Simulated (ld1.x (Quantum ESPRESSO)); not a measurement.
## Scattering properties, ultrasoft potential for lawrencium

Lr (Z = 103), ultrasoft, made with ld1.x (Quantum ESPRESSO) 7.5 (LDA (PZ), scalar-relativistic). Core [Xe] 4f14 5d10, reference 5f14 6s2 6p6 6d0 7s2 7p1. Waves: 6s (bound): rcut 1.50, rcutus 1.65 bohr; 7s (bound): rcut 1.50, rcutus 1.65 bohr; 6p (bound): rcut 1.95, rcutus 2.20 bohr; 7p (bound): rcut 1.95, rcutus 2.20 bohr; 6d (bound, empty): rcut 1.90, rcutus 2.55 bohr; 6d channel at 0.25 Ry: rcut 1.90, rcutus 2.55 bohr; 5f (bound): rcut 1.40, rcutus 1.45 bohr; 5f channel at 1.7 Ry: rcut 1.40, rcutus 1.45 bohr. Local part: all-electron potential smoothed inside 1.90 bohr (lloc = -1). Core correction: Bessel-smoothed model core inside 0.75 bohr. Augmentation charge: PSQ, radius 1.10 bohr.

The phase is arctan(r·u′/u) with u = r·R(r), unwrapped; energies in Ry, scanned from -7 to 5 Ry. A pole is an energy at which the radial function vanishes at the test radius. The pseudo phase is shifted by a multiple of π to meet the all-electron one at the reference energy, and phase errors are pseudo minus all-electron; the curves can meet again beyond the range given. Levels narrower than the energy grid can be missing from the lists of poles.

Q: For each channel, where are the poles, and over which energies does the pseudopotential scatter like the atom?

A:

```json
{"channel": "s", "radius (bohr)": "2.74", "reference energy (Ry)": "-0.50", "poles, all-electron": "-5.41, 2.15", "poles, pseudo": "-5.41, 2.10", "unbroken range about the reference energy with phases within 0.05 rad": "below 4.1", "phase error 1 Ry above the reference energy (rad)": "-0.001"}
{"channel": "p", "radius (bohr)": "2.74", "reference energy (Ry)": "-0.15", "poles, all-electron": "-2.21, 4.52", "poles, pseudo": "-2.21, 4.61", "unbroken range about the reference energy with phases within 0.05 rad": "the whole range", "phase error 1 Ry above the reference energy (rad)": "+0.002"}
{"channel": "d", "radius (bohr)": "2.74", "reference energy (Ry)": "-0.24", "poles, all-electron": "0.83", "poles, pseudo": "0.83", "unbroken range about the reference energy with phases within 0.05 rad": "below 3.0", "phase error 1 Ry above the reference energy (rad)": "-0.000"}
{"channel": "f", "radius (bohr)": "2.74", "reference energy (Ry)": "-1.06", "poles, all-electron": "-1.02, 4.25", "poles, pseudo": "-1.02, 4.25", "unbroken range about the reference energy with phases within 0.05 rad": "the whole range", "phase error 1 Ry above the reference energy (rad)": "+0.000"}
```

The ghost test of this file was not conclusive. Its overlap operator is not positive definite in a basis up to 400 Ry (lowest eigenvalue p -0.0047), so the file is unfit for use: the generalised eigenproblem breaks down once the basis is large enough, and its test numbers describe a broken file.

Phases in the p channel:

```csv
E (Ry),all-electron,pseudo
-7.00,1.421,1.421
-6.74,1.418,1.418
-6.48,1.414,1.414
-6.22,1.410,1.410
-5.96,1.405,1.405
-5.70,1.400,1.400
-5.44,1.395,1.395
-5.18,1.388,1.388
-4.92,1.381,1.381
-4.66,1.373,1.373
-4.40,1.364,1.364
-4.14,1.352,1.352
-3.88,1.337,1.337
-3.62,1.318,1.318
-3.36,1.289,1.289
-3.10,1.239,1.239
-2.84,1.117,1.117
-2.58,0.272,0.273
-2.32,-1.458,-1.458
-2.06,-1.647,-1.647
-1.80,-1.717,-1.716
-1.54,-1.760,-1.760
-1.28,-1.795,-1.795
-1.02,-1.829,-1.829
-0.76,-1.867,-1.867
-0.50,-1.911,-1.911
-0.24,-1.966,-1.966
0.02,-2.042,-2.042
0.28,-2.154,-2.153
0.54,-2.330,-2.329
0.80,-2.630,-2.629
1.06,-3.113,-3.110
1.32,-3.650,-3.645
1.58,-4.022,-4.018
1.84,-4.239,-4.235
2.10,-4.371,-4.368
2.36,-4.458,-4.454
2.62,-4.519,-4.515
2.88,-4.564,-4.561
3.14,-4.599,-4.596
3.40,-4.628,-4.625
3.66,-4.652,-4.648
3.92,-4.673,-4.669
4.18,-4.691,-4.686
4.44,-4.708,-4.702
4.70,-4.723,-4.717
4.96,-4.738,-4.731
```

Cost: the run behind this needed 5.3 s (wall time) on one thread (processor not recorded).
